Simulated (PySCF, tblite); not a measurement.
Isomers of C5H9NOSi, one GFN2-xTB conformer each. Single-point energies are computed at PBE0/pcSseg-1 (PySCF, gas phase, no added dispersion term), electronic only.

**Question.** Rank them by PBE0/pcSseg-1 energy, lowest first (kJ/mol).
A. `[CH3:1][O:2]/[C:3]([C:4]#[N:5])=[CH:6]/[SiH2:7][CH3:8]` with C1–O2–C3–C4 180°, C3–C6–Si7–C8 169°
B. `[CH3:1][C:2](=[O:3])[SiH2:4][N:5]1[CH:6]=[CH:7][CH2:8]1` with C1–C2–Si4–N5 -170°, C2–Si4–N5–C6 -171°
C. `[CH2:1]=[C:2]1[CH2:3][NH:4][SiH2:5][C:6](=[O:7])[CH2:8]1` with C1–C2–C3–N4 139°, C2–C3–N4–Si5 -22°, C3–N4–Si5–C6 39°, N4–Si5–C6–O7 -179°
D. `[CH:1]#[C:2][C@@H:3]([CH3:4])[NH:5][C:6](=[O:7])[SiH3:8]` with C2–C3–N5–C6 125°, C3–N5–C6–O7 0°
E. `[CH3:1][Si@H:2]1[CH:3]=[C:4]([C:5]([NH2:6])=[O:7])[CH2:8]1` with C3–C4–C5–N6 180°, C4–C5–N6–H 179° and 1°
F. `[CH:1]#[C:2]/[C:3](=[N:4]\[SiH3:5])[C@@H:6]([CH3:7])[OH:8]` with C2–C3–C6–C7 66°, C3–C6–O8–H -16°
G. `[O:1]=[C:2]1[CH2:3][CH:4]=[C:5]([SiH3:6])[CH2:7][NH:8]1` with O1–C2–C3–C4 -141°, C2–C3–C4–C5 -39°, C4–C5–C7–N8 36°, C5–C7–N8–C2 -35°
H. `[N:1]#[C:2][C@@H:3]1[CH2:4][O:5][CH2:6][CH2:7][SiH2:8]1` with C2–C3–C4–O5 180°, C3–C4–O5–C6 74°, C4–O5–C6–C7 -73°, O5–C6–C7–Si8 57°

**Answer.** E (0.0), G (5.2), C (44.1), H (52.9), A (124.2), B (166.5), D (187.7), F (220.2).

As drawn, the lowest has a four-membered ring, a C=O bond and an N–H bond, which the highest lacks; the highest has a C≡C bond, a C=N bond and an O–H bond, which the lowest lacks. Neighbours about 10 kJ/mol apart or less (C[Si@H]1C=C(C(N)=O)C1 and O=C1CC=C([SiH3])CN1; C=C1CN[SiH2]C(=O)C1 and N#C[C@@H]1COCC[SiH2]1) can change places with a better method, another conformer or zero-point energy. GFN2-xTB itself gives, in the same order: 154.8, 0.0, 54.0, 98.4, 198.6, 134.2, 175.7, 159.3. GFN2-xTB puts O=C1CC=C([SiH3])CN1 lowest instead; measured from each level's own lowest isomer, the values differ by up to 154.8 kJ/mol (C[Si@H]1C=C(C(N)=O)C1: 154.8 against 0.0).

**Question.** Which frontier levels, dipoles and rotational constants go with these structures?

**Answer.** 
```tsv
SMILES	HOMO (eV, PBE0/pcSseg-1)	LUMO (eV)	dipole (D)	A, B, C (MHz)
C[Si@H]1C=C(C(N)=O)C1	-7.16	-1.17	4.15	4365, 903.9, 817.7
O=C1CC=C([SiH3])CN1	-7.02	-0.50	3.59	4378, 983.1, 863.1
C=C1CN[SiH2]C(=O)C1	-6.51	-1.09	3.69	2231, 1800, 1145
N#C[C@@H]1COCC[SiH2]1	-7.93	0.38	4.30	3010, 1325, 983.9
CO/C(C#N)=C/[SiH2]C	-7.49	-1.39	5.10	2274, 1073, 743.8
CC(=O)[SiH2]N1C=CC1	-5.86	-1.10	2.07	4209, 1031, 856.7
C#C[C@@H](C)NC(=O)[SiH3]	-7.05	-0.23	3.27	3072, 846.7, 786.6
C#C/C(=N\[SiH3])[C@@H](C)O	-7.64	-1.84	3.11	2105, 1275, 869.8
```

**Question.** What happens when harmonic zero-point energies from GFN2-xTB frequencies are added?

**Answer.** 
```json
{"SMILES": "C[Si@H]1C=C(C(N)=O)C1", "ZPE (kJ/mol)": "336.6", "electronic (kJ/mol)": "0.0", "with ZPE (kJ/mol)": "0.0"}
{"SMILES": "O=C1CC=C([SiH3])CN1", "ZPE (kJ/mol)": "331.4", "electronic (kJ/mol)": "5.2", "with ZPE (kJ/mol)": "0.0"}
{"SMILES": "C=C1CN[SiH2]C(=O)C1", "ZPE (kJ/mol)": "336.8", "electronic (kJ/mol)": "44.1", "with ZPE (kJ/mol)": "44.3"}
{"SMILES": "N#C[C@@H]1COCC[SiH2]1", "ZPE (kJ/mol)": "339.2", "electronic (kJ/mol)": "52.9", "with ZPE (kJ/mol)": "55.5"}
{"SMILES": "CO/C(C#N)=C/[SiH2]C", "ZPE (kJ/mol)": "327.3", "electronic (kJ/mol)": "124.2", "with ZPE (kJ/mol)": "114.8"}
{"SMILES": "CC(=O)[SiH2]N1C=CC1", "ZPE (kJ/mol)": "329.9", "electronic (kJ/mol)": "166.5", "with ZPE (kJ/mol)": "159.7"}
{"SMILES": "C#C[C@@H](C)NC(=O)[SiH3]", "ZPE (kJ/mol)": "321.0", "electronic (kJ/mol)": "187.7", "with ZPE (kJ/mol)": "172.1"}
{"SMILES": "C#C/C(=N\\[SiH3])[C@@H](C)O", "ZPE (kJ/mol)": "318.8", "electronic (kJ/mol)": "220.2", "with ZPE (kJ/mol)": "202.3"}
```

The zero-point energies span 20.4 kJ/mol. O=C1CC=C([SiH3])CN1 becomes the lowest.

Wall times with 17 atoms in the input: PBE0/pcSseg-1 NMR shielding in PySCF (8 runs), 32 to 71 s each. They ran on one thread of Arm Neoverse N1 or Arm Neoverse V1. The times give a sense of scale. The hosts were shared, so the times are rough.
